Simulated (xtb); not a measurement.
Intended: Cl2OTa, charge +1, singlet, at a GFN2-xTB geometry (such geometries of metal compounds can be far from the true shape) (the multiplicity is a formal guess), atoms displaced at random by about 0.06 Å a coordinate, GFN2-xTB (xtb).

Here is a job for xtb.
```
$ xtb mol.xyz --gfn 2 --chrg 1 --uhf 0 --hess --json

# file mol.xyz
4

Ta    -0.34079681     0.00270302     0.19880273
O     -1.03259149    -1.31560321    -0.63982930
Cl    -0.04006169     1.61158785    -1.25098203
Cl     1.77777430    -0.80592677     0.47014643
```

It wrote (shortened):

```
   ID    Z sym.   atoms
    1   73 Ta     1
    2    8 O      2
    3   17 Cl     3, 4

           -------------------------------------------------
          |                Calculation Setup                |
           -------------------------------------------------

           -------------------------------------------------
          |                 G F N 2 - x T B                 |
           -------------------------------------------------

          ...................................................
          :                      SETUP                      :
          :.................................................:
          :  # basis functions                  34          :
          :  # atomic orbitals                  31          :
          :  # shells                           11          :
          :  # electrons                        24          :
          :  max. iterations                   250          :
          :  Hamiltonian                  GFN2-xTB          :
          :  restarted?                      false          :
          :  GBSA solvation                  false          :
          :  PC potential                    false          :
          :  electronic temp.          300.0000000     K    :
          :  accuracy                    1.0000000          :
          :  -> integral cutoff          0.2500000E+02      :
          :  -> integral neglect         0.1000000E-07      :
          :  -> SCF convergence          0.1000000E-05 Eh   :
          :  -> wf. convergence          0.1000000E-03 e    :
          :  Broyden damping             0.4000000          :
          :  net charge                          1          :
          :  unpaired electrons                  0          :
          ...................................................

 iter      E             dE          RMSdq      gap      omega  full diag
   1    -13.9530433 -0.139530E+02  0.198E+01    0.53       0.0  T
   2    -14.3040353 -0.350992E+00  0.208E+01    3.59       1.0  T
   3    -14.6984606 -0.394425E+00  0.145E+01    2.07       1.0  T
   4    -14.6961911  0.226955E-02  0.101E+01    2.56       1.0  T
   5    -14.6361220  0.600691E-01  0.157E+01    1.18       1.0  T
   6    -14.7594038 -0.123282E+00  0.176E+00    2.03       1.0  T
   7    -14.7607231 -0.131927E-02  0.848E-01    1.99       1.0  T
   8    -14.7608240 -0.100887E-03  0.600E-01    1.92       1.0  T
   9    -14.7609563 -0.132335E-03  0.631E-01    1.94       1.0  T
[...]
         :: total energy             -14.731838563922 Eh    ::
[...]
       2    143.77    -0.82084 ( 98.56%)    -0.74353 (  1.44%)    -0.81973
       3    170.20    -0.72549 ( 99.26%)    -0.69355 (  0.74%)    -0.72525
       4    296.60    -0.42815 ( 99.92%)    -0.52907 (  0.08%)    -0.42823
   ------------------------------------------------------------------------

   temp. (K)  partition function   enthalpy   heat capacity  entropy
                                   cal/mol     cal/K/mol   cal/K/mol   J/K/mol
 298.15  VIB   13.5                 1766.392      9.559     11.080
         ROT  0.273E+06              888.752      2.981     27.855
         INT  0.369E+07             2655.144     12.540     38.935
         TR   0.424E+28             1481.254      4.968     42.636
         TOT                        4136.3980    17.5084    81.5707   341.2916

       T/K    H(0)-H(T)+PV         H(T)/Eh          T*S/Eh         G(T)/Eh
   ------------------------------------------------------------------------
    298.15    0.659177E-02    0.108784E-01    0.387569E-01   -0.278784E-01
   ------------------------------------------------------------------------

         :::::::::::::::::::::::::::::::::::::::::::::::::::::
         ::                  THERMODYNAMIC                  ::
         :::::::::::::::::::::::::::::::::::::::::::::::::::::
         :: total free energy         -14.759716992650 Eh   ::
         ::.................................................::
         :: total energy              -14.731838563969 Eh   ::
         :: zero point energy           0.004286652578 Eh   ::
         :: G(RRHO) w/o ZPVE           -0.032165081259 Eh   ::
         :: G(RRHO) contrib.           -0.027878428681 Eh   ::
         :::::::::::::::::::::::::::::::::::::::::::::::::::::

           -------------------------------------------------
          | TOTAL ENERGY              -14.731838563969 Eh   |
          | TOTAL ENTHALPY            -14.720960141612 Eh   |
          | TOTAL FREE ENERGY         -14.759716992650 Eh   |
          | GRADIENT NORM               0.024960870439 Eh/α |
          | HOMO-LUMO GAP               1.960843084251 eV   |
           -------------------------------------------------
########################################################################
[WARNING] Runtime exception occurred
-1- hessian_numhess: Hessian on incompletely optimized geometry!
########################################################################

normal termination of xtb
```

What went wrong, and how is it mended?

--hess was run on a geometry that wasn't optimised. The run ends without an error, but with the wrong result: -14.73184 Eh against -14.73333 Eh for the correct input (0.93 kcal/mol). Signs: gap 1.96 eV in place of 2.04 eV; gradient norm 0.025 Eh/bohr in place of 0.000 Eh/bohr. Mend: use --ohess.
```diff
-$ xtb mol.xyz --gfn 2 --chrg 1 --uhf 0 --hess --json
+$ xtb mol.xyz --gfn 2 --chrg 1 --uhf 0 --ohess --json
```
